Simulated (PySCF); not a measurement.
**Relaxation of singlet MdOI**

Method: PySCF, B3LYP, basis Md Stuttgart RSC 1997 with ECP60, O def2-SVP, I def2-SVP with ECP28 (scalar-relativistic core potentials, no spin–orbit coupling, density fitting). A (50,194) grid was used.

A hand-made bent start, of Cs symmetry, held to at least that symmetry:

```xyz
3
charge 0 multiplicity 1, angstrom
Md   -0.7292    0.0000   -0.6003
O    -2.3347    0.0000    0.5239
I     1.7774    0.0000    1.1548
```

Optimiser trace:
| step | E − E(last) (kJ/mol) | largest gradient (Eh/bohr) |
| --- | --- | --- |
| 0 | 82.41 | 0.05810 |
| 1 | 40.45 | 0.02250 |
| 2 | 30.37 | 0.01120 |
| 3 | 18.10 | 0.02668 |
| 4 | 14.20 | 0.03609 |
| 5 | 8.16 | 0.00624 |
| 6 | 6.20 | 0.00521 |
| 7 | 2.32 | 0.01654 |
| 8 | 0.37 | 0.00882 |
| 9 | 0.40 | 0.00750 |
| 10 | 0.01 | 0.00095 |
| 11 | 0.00 | 0.00011 |
| 12 | 0.00 | 0.00001 |

It ends at Cs with Md–I 2.907 Å, Md–O 1.806 Å; I–Md–O 177.7° (after a last refinement on a finer grid). A frequency run shows a minimum. Other isomers or separated fragments may lie lower.

Final geometry:
```xyz
3
charge 0 multiplicity 1, angstrom
Md   -0.8349    0.0000   -0.1494
O    -2.5970    0.0000   -0.5445
I     2.0253    0.0000    0.3726
```

Stability towards spin polarisation was not tested. No spin–orbit coupling is included, which matters more the heavier the element.

The relaxation took about 6 core-minutes on a shared host.
